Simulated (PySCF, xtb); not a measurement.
In(H)2(F)(AsH3) (AsFH5In), SMILES [AsH3].[F][InH2] (of its parts, which are bonded in the computed structure), neutral, multiplicity 1.

Harmonic wavenumbers (cm⁻¹) from GFN2-xTB in xtb at its own minimum, in rising order: 48, 79, 101, 155, 186, 227, 333, 348, 424, 545, 943, 996, 1006, 1587, 1650, 1858, 2002, 2017.

What does PBE-D3(BJ)/def2-SVP (PySCF 2.14.0) give at its own minimum? (An estimate is asked for; the answer gives what the named calculation found.)

99, 109, 142, 210, 308, 309, 398, 519, 534, 566, 880, 969, 975, 1747, 1765, 2136, 2218, 2234. Paired by order, the mean absolute difference is 103 cm⁻¹ and the zero-point energies are 20.7 and 23.0 kcal/mol.
